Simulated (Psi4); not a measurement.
Input for Psi4:
```
memory 2 GB

molecule {
0 3
  Se    0.00000000    0.00000000    0.00000000
}

set basis 6-31g**
set reference uhf

energy('scf')
print_variables()
```

What does this run give for the <S^2>, total energy?


<S^2>: 2.007
total energy: -2398.8990 Eh

These values belong to the state on which the SCF converged, which isn't shown to be the lowest.
